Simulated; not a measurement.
## Nudged elastic band run: CH₇NSSi

Input:

```yaml
crystal:
  periodic: [false, false, false]
  atoms:
    - { symbol: Si, position_ang: [-0.630403, 1.601019, -0.0186] }
    - { symbol: "N", position_ang: [-0.303147, 0.045049, 0.734364] }
    - { symbol: C, position_ang: [0.653015, -0.898587, 0.246428] }
    - { symbol: S, position_ang: [-0.026954, -1.917183, -1.187484] }
    - { symbol: H, position_ang: [-1.449566, 1.576451, -1.28701] }
    - { symbol: H, position_ang: [-1.377059, 2.423155, 0.994969] }
    - { symbol: H, position_ang: [0.70334, 2.21741, -0.339269] }
    - { symbol: H, position_ang: [-1.070472, -0.387222, 1.258079] }
    - { symbol: H, position_ang: [1.557267, -0.364438, -0.111058] }
    - { symbol: H, position_ang: [0.960202, -1.606086, 1.044214] }
    - { symbol: H, position_ang: [1.049178, -2.746569, -1.314132] }
basis:
  gaussian: { orbitals: def2-SVP }
hamiltonian:
  xc: pbe
neb:
  order_check: false
  images: 9
  f_tol: 0.03
  max_iterations: 60
  final_atoms:
    - { symbol: Si, position_ang: [-0.32833808, 1.78224911, 1.21596303] }
    - { symbol: "N", position_ang: [-0.50464997, 0.09194495, 0.01265518] }
    - { symbol: C, position_ang: [0.77937426, -0.60523771, -0.18497968] }
    - { symbol: S, position_ang: [0.70524839, -2.12131979, -1.20335088] }
    - { symbol: H, position_ang: [0.35076185, 2.48048944, 0.00746671] }
    - { symbol: H, position_ang: [-1.74798561, 2.17111329, 0.72757029] }
    - { symbol: H, position_ang: [-0.91707175, 0.34243228, -0.89829448] }
    - { symbol: H, position_ang: [-1.1820367, -0.53919449, 0.46728724] }
    - { symbol: H, position_ang: [1.4620494, 0.08805201, -0.71361617] }
    - { symbol: H, position_ang: [1.21848074, -0.8074479, 0.81151837] }
    - { symbol: H, position_ang: [0.22956847, -2.9400822, -0.22171861] }
  initial_path:
    images:
      - { positions_ang: [[-0.630403, 1.601019, -0.0186], [-0.303147, 0.045049, 0.734364], [0.653015, -0.898587, 0.246428], [-0.026954, -1.917183, -1.187484], [-1.449566, 1.576451, -1.28701], [-1.377059, 2.423155, 0.994969], [0.70334, 2.21741, -0.339269], [-1.070472, -0.387222, 1.258079], [1.557267, -0.364438, -0.111058], [0.960202, -1.606086, 1.044214], [1.049178, -2.746569, -1.314132]] }
      - { positions_ang: [[-0.61171761, 1.62947356, 0.05392844], [-0.36294605, 0.0548239, 0.63112516], [0.61423663, -0.85761008, 0.13411358], [0.01173523, -2.02007836, -0.97190729], [-1.21478368, 1.72792712, -1.23302297], [-1.48452386, 2.38540335, 0.96145739], [0.6317576, 1.94334299, -0.122469], [-1.02458895, -0.3670351, 1.22674364], [1.37785508, -0.38772413, -0.35385458], [1.05437112, -1.38497555, 0.88685697], [1.07400549, -2.7805487, -1.19247034]] }
      - { positions_ang: [[-0.59303222, 1.65792812, 0.12645688], [-0.42274511, 0.0645988, 0.52788631], [0.57545826, -0.81663316, 0.02179917], [0.05042447, -2.12297372, -0.75633058], [-0.98000135, 1.87940324, -1.17903595], [-1.59198872, 2.3476517, 0.92794578], [0.56017521, 1.66927598, 0.09433099], [-0.9787059, -0.3468482, 1.19540829], [1.19844316, -0.41101026, -0.59665116], [1.14854023, -1.16386509, 0.72949993], [1.09883297, -2.8145284, -1.07080867]] }
      - { positions_ang: [[-0.57434683, 1.68638269, 0.19898532], [-0.48254416, 0.07437369, 0.42464747], [0.53667989, -0.77565624, -0.09051525], [0.0891137, -2.22586909, -0.54075387], [-0.74521903, 2.03087936, -1.12504892], [-1.69945359, 2.30990005, 0.89443417], [0.48859281, 1.39520897, 0.31113099], [-0.93282285, -0.3266613, 1.16407293], [1.01903125, -0.43429639, -0.83944774], [1.24270935, -0.94275464, 0.5721429], [1.12366046, -2.84850809, -0.94914701]] }
      - { positions_ang: [[-0.55566144, 1.71483725, 0.27151376], [-0.54234321, 0.08414859, 0.32140863], [0.49790152, -0.73467933, -0.20282966], [0.12780294, -2.32876445, -0.32517716], [-0.51043671, 2.18235548, -1.0710619], [-1.80691845, 2.27214839, 0.86092256], [0.41701041, 1.12114196, 0.52793098], [-0.8869398, -0.3064744, 1.13273758], [0.83961933, -0.45758252, -1.08224431], [1.33687847, -0.72164418, 0.41478587], [1.14848794, -2.88248779, -0.82748534]] }
      - { positions_ang: [[-0.53697605, 1.74329181, 0.34404219], [-0.60214227, 0.09392349, 0.21816979], [0.45912315, -0.69370241, -0.31514408], [0.16649217, -2.43165981, -0.10960045], [-0.27565439, 2.3338316, -1.01707487], [-1.91438331, 2.23439674, 0.82741095], [0.34542802, 0.84707494, 0.74473098], [-0.84105675, -0.2862875, 1.10140222], [0.66020741, -0.48086865, -1.32504089], [1.43104759, -0.50053373, 0.25742883], [1.17331543, -2.91646749, -0.70582368]] }
      - { positions_ang: [[-0.49524846, 1.75108327, 0.51842636], [-0.58264381, 0.09352778, 0.17706687], [0.52317337, -0.67600947, -0.2891112], [0.27424342, -2.36959181, -0.32835053], [-0.15037114, 2.36316317, -0.81216656], [-1.88110377, 2.22174005, 0.80744282], [0.09292806, 0.74614641, 0.41612589], [-0.90925274, -0.3368689, 0.97457923], [0.82057581, -0.36708452, -1.20275595], [1.38853422, -0.56191656, 0.36824674], [0.98456604, -2.92119043, -0.60900266]] }
      - { positions_ang: [[-0.45352086, 1.75887473, 0.69281053], [-0.56314535, 0.09313207, 0.13596394], [0.58722359, -0.65831653, -0.26307832], [0.38199466, -2.3075238, -0.54710062], [-0.02508789, 2.39249474, -0.60725824], [-1.84782423, 2.20908336, 0.78747469], [-0.15957189, 0.64521788, 0.0875208], [-0.97744873, -0.38745029, 0.84775623], [0.98094421, -0.25330039, -1.080471], [1.34602085, -0.6232994, 0.47906465], [0.79581665, -2.92591337, -0.51218165]] }
      - { positions_ang: [[-0.41179327, 1.76666619, 0.86719469], [-0.54364689, 0.09273637, 0.09486102], [0.65127381, -0.64062359, -0.23704544], [0.4897459, -2.2454558, -0.76585071], [0.10019536, 2.42182631, -0.40234992], [-1.81454469, 2.19642667, 0.76750655], [-0.41207184, 0.54428935, -0.2410843], [-1.04564472, -0.43803169, 0.72093323], [1.1413126, -0.13951626, -0.95818606], [1.30350748, -0.68468223, 0.58988256], [0.60706726, -2.93063631, -0.41536064]] }
      - { positions_ang: [[-0.37006567, 1.77445765, 1.04157886], [-0.52414843, 0.09234066, 0.0537581], [0.71532404, -0.62293065, -0.21101256], [0.59749714, -2.18338779, -0.98460079], [0.2254786, 2.45115787, -0.19744161], [-1.78126515, 2.18376998, 0.74753842], [-0.66457179, 0.44336081, -0.56968939], [-1.11384071, -0.48861309, 0.59411024], [1.301681, -0.02573213, -0.83590111], [1.26099411, -0.74606507, 0.70070047], [0.41831787, -2.93535925, -0.31853962]] }
      - { positions_ang: [[-0.32833808, 1.78224911, 1.21596303], [-0.50464997, 0.09194495, 0.01265518], [0.77937426, -0.60523771, -0.18497968], [0.70524839, -2.12131979, -1.20335088], [0.35076185, 2.48048944, 0.00746671], [-1.74798561, 2.17111329, 0.72757029], [-0.91707175, 0.34243228, -0.89829448], [-1.1820367, -0.53919449, 0.46728724], [1.4620494, 0.08805201, -0.71361617], [1.21848074, -0.8074479, 0.81151837], [0.22956847, -2.9400822, -0.22171861]] }
```

Command:

```bash
$ dft run input.yaml --threads 2 --pin off --max-ram 3072MiB --backend cpu --events-out ev --progress --plain --runs-dir out
```

Output, in part (warnings, iteration lines):

```
NEB end point (image 0): max|allowed force component| = 9.266e-3 eV/Å (the criterion of neb.relax_end_points is 1.000e-2)
NEB end point (image 10): max|allowed force component| = 8.995e-3 eV/Å (the criterion of neb.relax_end_points is 1.000e-2)
NEB iter   1: max|band force component| = 8.565e1 eV/Å  barrier→ = 33.1838 eV  barrier← = 31.9654 eV  Δτ_max = 0.2000 Å  (298 SCF iters)
NEB iter   2: max|band force component| = 1.962e1 eV/Å  barrier→ = 9.6844 eV  barrier← = 8.4660 eV  Δτ_max = 0.1980 Å  (302 SCF iters)
NEB iter   3: max|band force component| = 9.859e0 eV/Å  barrier→ = 6.4277 eV  barrier← = 5.2093 eV  Δτ_max = 0.1990 Å  (296 SCF iters)
NEB iter   4: max|band force component| = 4.102e0 eV/Å  barrier→ = 3.9328 eV  barrier← = 2.7143 eV  Δτ_max = 0.2000 Å  (281 SCF iters)
NEB iter   5: max|band force component| = 1.770e0 eV/Å  barrier→ = 3.2759 eV  barrier← = 2.0575 eV  Δτ_max = 0.1991 Å  (274 SCF iters)
NEB iter   6: max|band force component| = 1.333e0 eV/Å  barrier→ = 3.0633 eV  barrier← = 1.8449 eV  Δτ_max = 0.1994 Å  (254 SCF iters)
NEB iter   7: max|band force component| = 1.282e0 eV/Å  barrier→ = 2.9817 eV  barrier← = 1.7632 eV  Δτ_max = 0.1991 Å  (259 SCF iters)
NEB iter   8: max|band force component| = 8.711e-1 eV/Å  barrier→ = 2.9207 eV  barrier← = 1.7023 eV  Δτ_max = 0.1996 Å  (262 SCF iters)
NEB iter   9: max|band force component| = 7.954e-1 eV/Å  barrier→ = 2.8807 eV  barrier← = 1.6623 eV  Δτ_max = 0.1981 Å  (259 SCF iters)
NEB iter  10: max|band force component| = 1.015e0 eV/Å  barrier→ = 2.9224 eV  barrier← = 1.7040 eV  Δτ_max = 0.1011 Å  (270 SCF iters)
NEB iter  11: max|band force component| = 4.123e-1 eV/Å  barrier→ = 2.8401 eV  barrier← = 1.6216 eV  CI = image 7  Δτ_max = 0.2000 Å  (262 SCF iters)
NEB iter  12: max|band force component| = 5.088e-1 eV/Å  barrier→ = 2.8844 eV  barrier← = 1.6660 eV  CI = image 7  Δτ_max = 0.1019 Å  (257 SCF iters)
NEB iter  13: max|band force component| = 2.236e-1 eV/Å  barrier→ = 2.8850 eV  barrier← = 1.6665 eV  CI = image 7  Δτ_max = 0.2000 Å  (258 SCF iters)
NEB iter  14: max|band force component| = 2.365e-1 eV/Å  barrier→ = 2.8773 eV  barrier← = 1.6589 eV  CI = image 7  Δτ_max = 0.1018 Å  (266 SCF iters)
NEB iter  15: max|band force component| = 2.137e-1 eV/Å  barrier→ = 2.8732 eV  barrier← = 1.6548 eV  CI = image 7  Δτ_max = 0.1016 Å  (261 SCF iters)
NEB iter  16: max|band force component| = 1.553e-1 eV/Å  barrier→ = 2.8671 eV  barrier← = 1.6487 eV  CI = image 7  Δτ_max = 0.1022 Å  (261 SCF iters)
NEB iter  17: max|band force component| = 8.697e-2 eV/Å  barrier→ = 2.8604 eV  barrier← = 1.6420 eV  CI = image 7  Δτ_max = 0.1008 Å  (259 SCF iters)
NEB iter  18: max|band force component| = 9.642e-2 eV/Å  barrier→ = 2.8538 eV  barrier← = 1.6353 eV  CI = image 7  Δτ_max = 0.0503 Å  (264 SCF iters)
NEB iter  19: max|band force component| = 1.705e-1 eV/Å  barrier→ = 2.8503 eV  barrier← = 1.6319 eV  CI = image 7  Δτ_max = 0.0250 Å  (269 SCF iters)
NEB iter  20: max|band force component| = 7.031e-2 eV/Å  barrier→ = 2.8486 eV  barrier← = 1.6302 eV  CI = image 7  Δτ_max = 0.0499 Å  (274 SCF iters)
NEB iter  21: max|band force component| = 6.713e-2 eV/Å  barrier→ = 2.8453 eV  barrier← = 1.6269 eV  CI = image 7  Δτ_max = 0.0499 Å  (275 SCF iters)
NEB iter  22: max|band force component| = 6.409e-2 eV/Å  barrier→ = 2.8419 eV  barrier← = 1.6235 eV  CI = image 7  Δτ_max = 0.0499 Å  (273 SCF iters)
NEB iter  23: max|band force component| = 5.967e-2 eV/Å  barrier→ = 2.8388 eV  barrier← = 1.6204 eV  CI = image 7  Δτ_max = 0.0995 Å  (250 SCF iters)
NEB iter  24: max|band force component| = 4.763e-2 eV/Å  barrier→ = 2.8336 eV  barrier← = 1.6152 eV  CI = image 7  Δτ_max = 0.0995 Å  (268 SCF iters)
NEB iter  25: max|band force component| = 4.371e-2 eV/Å  barrier→ = 2.8301 eV  barrier← = 1.6117 eV  CI = image 7  Δτ_max = 0.1005 Å  (261 SCF iters)
NEB iter  26: max|band force component| = 3.378e-1 eV/Å  barrier→ = 2.8285 eV  barrier← = 1.6101 eV  CI = image 7  Δτ_max = 0.0503 Å  (264 SCF iters)
NEB iter  27: max|band force component| = 1.297e-1 eV/Å  barrier→ = 2.8279 eV  barrier← = 1.6095 eV  CI = image 7  Δτ_max = 0.1003 Å  (254 SCF iters)
NEB iter  28: max|band force component| = 1.713e0 eV/Å  barrier→ = 2.8272 eV  barrier← = 1.6087 eV  CI = image 7  Δτ_max = 0.0508 Å  (250 SCF iters)
NEB iter  29: max|band force component| = 6.686e-1 eV/Å  barrier→ = 2.8267 eV  barrier← = 1.6083 eV  CI = image 7  Δτ_max = 0.1007 Å  (260 SCF iters)
NEB iter  30: max|band force component| = 2.671e-1 eV/Å  barrier→ = 2.8265 eV  barrier← = 1.6081 eV  CI = image 7  Δτ_max = 0.1995 Å  (264 SCF iters)
NEB iter  31: max|band force component| = 1.891e-1 eV/Å  barrier→ = 2.8250 eV  barrier← = 1.6066 eV  CI = image 7  Δτ_max = 0.1998 Å  (258 SCF iters)
NEB iter  32: max|band force component| = 1.611e-1 eV/Å  barrier→ = 2.8254 eV  barrier← = 1.6070 eV  CI = image 7  Δτ_max = 0.1997 Å  (267 SCF iters)
NEB iter  33: max|band force component| = 2.107e-1 eV/Å  barrier→ = 2.8253 eV  barrier← = 1.6069 eV  CI = image 7  Δτ_max = 0.1000 Å  (262 SCF iters)
NEB iter  34: max|band force component| = 2.075e-1 eV/Å  barrier→ = 2.8251 eV  barrier← = 1.6067 eV  CI = image 7  Δτ_max = 0.1008 Å  (264 SCF iters)
NEB iter  35: max|band force component| = 1.981e-1 eV/Å  barrier→ = 2.8247 eV  barrier← = 1.6063 eV  CI = image 7  Δτ_max = 0.1004 Å  (262 SCF iters)
NEB iter  36: max|band force component| = 1.937e-1 eV/Å  barrier→ = 2.8239 eV  barrier← = 1.6055 eV  CI = image 7  Δτ_max = 0.1002 Å  (261 SCF iters)
NEB iter  37: max|band force component| = 2.556e-1 eV/Å  barrier→ = 2.8227 eV  barrier← = 1.6043 eV  CI = image 7  Δτ_max = 0.1011 Å  (262 SCF iters)
NEB iter  38: max|band force component| = 2.308e0 eV/Å  barrier→ = 2.9933 eV  barrier← = 1.7749 eV  CI = image 5  Δτ_max = 0.0997 Å  (258 SCF iters)
NEB iter  39: max|band force component| = 2.062e0 eV/Å  barrier→ = 2.9670 eV  barrier← = 1.7486 eV  CI = image 5  Δτ_max = 0.1991 Å  (254 SCF iters)
NEB iter  40: max|band force component| = 1.664e0 eV/Å  barrier→ = 2.9741 eV  barrier← = 1.7557 eV  CI = image 5  Δτ_max = 0.1998 Å  (277 SCF iters)
NEB iter  41: max|band force component| = 1.263e0 eV/Å  barrier→ = 3.0232 eV  barrier← = 1.8048 eV  CI = image 5  Δτ_max = 0.2000 Å  (272 SCF iters)
NEB iter  42: max|band force component| = 9.578e-1 eV/Å  barrier→ = 2.9285 eV  barrier← = 1.7101 eV  CI = image 5  Δτ_max = 0.2000 Å  (263 SCF iters)
NEB iter  43: max|band force component| = 8.555e-1 eV/Å  barrier→ = 2.8085 eV  barrier← = 1.5901 eV  CI = image 5  Δτ_max = 0.2000 Å  (254 SCF iters)
NEB iter  44: max|band force component| = 7.575e-1 eV/Å  barrier→ = 2.7053 eV  barrier← = 1.4869 eV  CI = image 5  Δτ_max = 0.2000 Å  (260 SCF iters)
NEB iter  45: max|band force component| = 5.633e-1 eV/Å  barrier→ = 2.6249 eV  barrier← = 1.4065 eV  CI = image 5  Δτ_max = 0.2000 Å  (264 SCF iters)
NEB iter  46: max|band force component| = 1.115e0 eV/Å  barrier→ = 2.5884 eV  barrier← = 1.3700 eV  CI = image 5  Δτ_max = 0.1007 Å  (262 SCF iters)
NEB iter  47: max|band force component| = 9.846e-1 eV/Å  barrier→ = 2.5814 eV  barrier← = 1.3630 eV  CI = image 5  Δτ_max = 0.1007 Å  (263 SCF iters)
NEB iter  48: max|band force component| = 4.484e-1 eV/Å  barrier→ = 2.5805 eV  barrier← = 1.3621 eV  CI = image 5  Δτ_max = 0.2000 Å  (261 SCF iters)
NEB iter  49: max|band force component| = 1.353e0 eV/Å  barrier→ = 2.5745 eV  barrier← = 1.3561 eV  CI = image 5  Δτ_max = 0.1006 Å  (257 SCF iters)
NEB iter  50: max|band force component| = 3.055e-1 eV/Å  barrier→ = 2.5650 eV  barrier← = 1.3466 eV  CI = image 5  Δτ_max = 0.1993 Å  (258 SCF iters)
NEB iter  51: max|band force component| = 4.545e-1 eV/Å  barrier→ = 2.5462 eV  barrier← = 1.3278 eV  CI = image 5  Δτ_max = 0.1007 Å  (257 SCF iters)
NEB iter  52: max|band force component| = 2.991e-1 eV/Å  barrier→ = 2.5362 eV  barrier← = 1.3178 eV  CI = image 5  Δτ_max = 0.2000 Å  (265 SCF iters)
NEB iter  53: max|band force component| = 1.030e0 eV/Å  barrier→ = 2.5189 eV  barrier← = 1.3005 eV  CI = image 5  Δτ_max = 0.1007 Å  (265 SCF iters)
NEB iter  54: max|band force component| = 2.719e-1 eV/Å  barrier→ = 2.5109 eV  barrier← = 1.2925 eV  CI = image 5  Δτ_max = 0.1978 Å  (267 SCF iters)
NEB iter  55: max|band force component| = 4.999e-1 eV/Å  barrier→ = 2.5013 eV  barrier← = 1.2829 eV  CI = image 5  Δτ_max = 0.1007 Å  (259 SCF iters)
NEB iter  56: max|band force component| = 1.173e-1 eV/Å  barrier→ = 2.4968 eV  barrier← = 1.2784 eV  CI = image 5  Δτ_max = 0.1934 Å  (263 SCF iters)
NEB iter  57: max|band force component| = 4.278e-1 eV/Å  barrier→ = 2.4948 eV  barrier← = 1.2764 eV  CI = image 5  Δτ_max = 0.0968 Å  (262 SCF iters)
NEB iter  58: max|band force component| = 2.702e-1 eV/Å  barrier→ = 2.4944 eV  barrier← = 1.2760 eV  CI = image 5  Δτ_max = 0.0973 Å  (268 SCF iters)
NEB iter  59: max|band force component| = 5.174e-1 eV/Å  barrier→ = 2.4943 eV  barrier← = 1.2759 eV  CI = image 5  Δτ_max = 0.0486 Å  (268 SCF iters)
NEB iter  60: max|band force component| = 8.736e-2 eV/Å  barrier→ = 2.4942 eV  barrier← = 1.2758 eV  CI = image 5  Δτ_max = 0.0978 Å  (263 SCF iters)
Error: NEB band did not converge after 60 iterations: max|band force component| = 8.74e-2 eV/Å (threshold 3.0e-2); raise `neb.max_iterations` in a new run, which can start from the last band evaluated (`neb.initial_path`, with `crystal.atoms` and `neb.final_atoms` set to its first and last images), …
```

The run ended unconverged. The band didn't meet its force threshold, so its energies are provisional: the largest band force was still 0.09 eV/Å, and over the last iterations the top stayed at 2.49 eV. Neighbouring images lie up to 2.8 Å apart, so the band is torn or far too coarse. Inner images lie below an end point, which means an intermediate or an end that isn't the lowest structure nearby. The orbitals stay closed-shell, which can raise the energy where a bond breaks towards radicals; this wasn't checked here.

Final band (atoms are numbered from 1 in the order of the input):

```tsv
image	path coordinate (Å)	energy (eV)	Si1–H7 (Å)	N2–H7 (Å)
0	0.00	0.00	1.50	2.62
1	1.23	-0.03	1.50	2.62
2	2.45	-0.06	1.51	2.67
3	3.68	-0.02	1.51	2.72
4	4.90	0.08	1.49	2.45
5	6.13	2.49	1.66	1.37
6	8.92	1.40	2.56	1.03
7	11.71	1.50	2.58	1.03
8	14.50	1.43	2.62	1.03
9	17.30	1.30	2.61	1.03
10	20.11	1.22	2.62	1.03
```

The run took 12 min on 2 threads of Intel(R) Xeon(R) Platinum 8375C CPU @ 2.90GHz (Ice Lake), with other jobs on the host, peak memory 0.16 GiB.
